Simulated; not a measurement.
Starting geometry of a relaxation: [HfF5]−, start shape: pentagonal planar.

```xyz
6

Hf     0.0000     0.0000     0.0000
F      2.4073     0.0000     0.0000
F      0.7439     2.2894     0.0000
F     -1.9475     1.4150     0.0000
F     -1.9475    -1.4150     0.0000
F      0.7439    -2.2894     0.0000
```
Charge -1, spin multiplicity 1.

Method: PBE0/def2-TZVPD with def2 ECPs, restricted as run.

After 5 energy evaluations the energy has fallen by 119.5 kcal/mol and the intended bonds are there, in a shape that is pentagonal planar. The end point (D5h): saddle of order 2, 210i, 210i cm⁻¹. The lowest imaginary mode moves mainly F2, F3, F6. The symmetry of the start probably held the run here.
Followed downhill from there, the structure relaxes by a further 88.9 kcal/mol and now the bonds are those of the previous point, in a shape that is square pyramidal (now against before: F–Hf 1.94/1.97 against 2.01 Å; sorted bond angles differing by up to 39°). The end point (C4v): first-order saddle, 69i cm⁻¹. The lowest imaginary mode moves mainly F4, F5, F6, F3.
Followed downhill from there, the structure relaxes by a further 1.99 kcal/mol and now the bonds are those of the previous point, in a shape that is trigonal bipyramidal (now against before: sorted bond angles differing by up to 30°). The end point (D3h): minimum.

Final distances Hf1–F2 1.953 Å, Hf1–F3 1.953 Å, Hf1–F4 1.985 Å, Hf1–F5 1.953 Å, Hf1–F6 1.985 Å; angles at Hf1 90, 90, 90, 90, 90, 90, 120, 120, 120, 180°.

Spin–orbit coupling is left out, which matters for heavy atoms. Bonds are judged by distance (1.2 times the sum of covalent radii, 1.32 for bridging hydrogen, 1.5 where pieces are held stiffly; atoms across a flat four-ring of two O, N, S or halogen bridges, and doubly bridged s-block atoms, are not joined).
